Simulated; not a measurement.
The actinium ion Ac13+, 76 electrons, occupied as [Xe] 4f14 5d8 (the NIST ground configuration). Calculated with a radial shooting solver on a logarithmic mesh with Libxc functionals: Dirac Kohn-Sham, BLYP, spin-unpolarised, spherical densities, finite nucleus; open shells fill j = l - 1/2 first; Fermi nuclear charge, rms radius 5.6697 fm.

Normalised radial functions P(r) = r R(r) (large component), r in bohr:

| r | 4f5/2 | 5p3/2 |
|---|---|---|
| 0.000647 | 0.0000 | 0.0012 |
| 0.0007413 | 0.0000 | 0.0015 |
| 0.0008493 | 0.0000 | 0.0020 |
| 0.000973 | 0.0000 | 0.0025 |
| 0.001115 | 0.0000 | 0.0032 |
| 0.001277 | 0.0000 | 0.0042 |
| 0.001463 | 0.0000 | 0.0053 |
| 0.001676 | 0.0000 | 0.0068 |
| 0.001921 | 0.0000 | 0.0087 |
| 0.0022 | 0.0000 | 0.0112 |
| 0.002501 | 0.0000 | 0.0140 |
| 0.002865 | 0.0000 | 0.0179 |
| 0.003283 | 0.0000 | 0.0227 |
| 0.003761 | 0.0000 | 0.0287 |
| 0.004309 | 0.0000 | 0.0361 |
| 0.004936 | 0.0000 | 0.0454 |
| 0.005656 | 0.0000 | 0.0568 |
| 0.006479 | 0.0001 | 0.0707 |
| 0.007423 | 0.0001 | 0.0875 |
| 0.008505 | 0.0002 | 0.1076 |
| 0.009744 | 0.0003 | 0.1312 |
| 0.01116 | 0.0005 | 0.1586 |
| 0.01279 | 0.0008 | 0.1896 |
| 0.01465 | 0.0014 | 0.2240 |
| 0.01679 | 0.0022 | 0.2607 |
| 0.01923 | 0.0035 | 0.2981 |
| 0.02204 | 0.0055 | 0.3337 |
| 0.02525 | 0.0086 | 0.3639 |
| 0.02892 | 0.0135 | 0.3841 |
| 0.03314 | 0.0210 | 0.3885 |
| 0.03796 | 0.0323 | 0.3710 |
| 0.04315 | 0.0479 | 0.3291 |
| 0.04943 | 0.0720 | 0.2530 |
| 0.05664 | 0.1066 | 0.1430 |
| 0.06489 | 0.1553 | 0.0026 |
| 0.07434 | 0.2221 | -0.1574 |
| 0.08517 | 0.3113 | -0.3182 |
| 0.09758 | 0.4265 | -0.4532 |
| 0.1118 | 0.5699 | -0.5312 |
| 0.1281 | 0.7406 | -0.5227 |
| 0.1467 | 0.9335 | -0.4089 |
| 0.1681 | 1.1381 | -0.1914 |
| 0.1926 | 1.3382 | 0.1006 |
| 0.2207 | 1.5132 | 0.4099 |
| 0.2528 | 1.6407 | 0.6605 |
| 0.2896 | 1.7003 | 0.7762 |
| 0.3318 | 1.6790 | 0.7041 |
| 0.3802 | 1.5755 | 0.4359 |
| 0.4356 | 1.4002 | 0.0151 |
| 0.499 | 1.1742 | -0.4716 |
| 0.5717 | 0.9248 | -0.9175 |
| 0.655 | 0.6802 | -1.2283 |
| 0.7444 | 0.4755 | -1.3471 |
| 0.8529 | 0.2995 | -1.2858 |
| 0.9771 | 0.1717 | -1.0771 |
| 1.119 | 0.0885 | -0.7958 |
| 1.283 | 0.0404 | -0.5172 |
| 1.469 | 0.0161 | -0.2932 |
| 1.684 | 0.0054 | -0.1432 |
| 1.929 | 0.0015 | -0.0594 |
| 2.21 | 0.0004 | -0.0205 |
| 2.532 | 0.0001 | -0.0057 |
| 2.9 | 0.0000 | -0.0012 |

4f5/2: eigenvalue -510.20 eV, 0 radial nodes, <r> = 0.374 bohr, 90 % of the charge inside 0.583 bohr. 5p3/2: eigenvalue -359.87 eV, 3 radial nodes at r = 0.0650, 0.184, 0.437 bohr, <r> = 0.806 bohr, 90 % of the charge inside 1.14 bohr.

Cost: the calculation behind this took 0.18 s on one thread (processor not recorded).
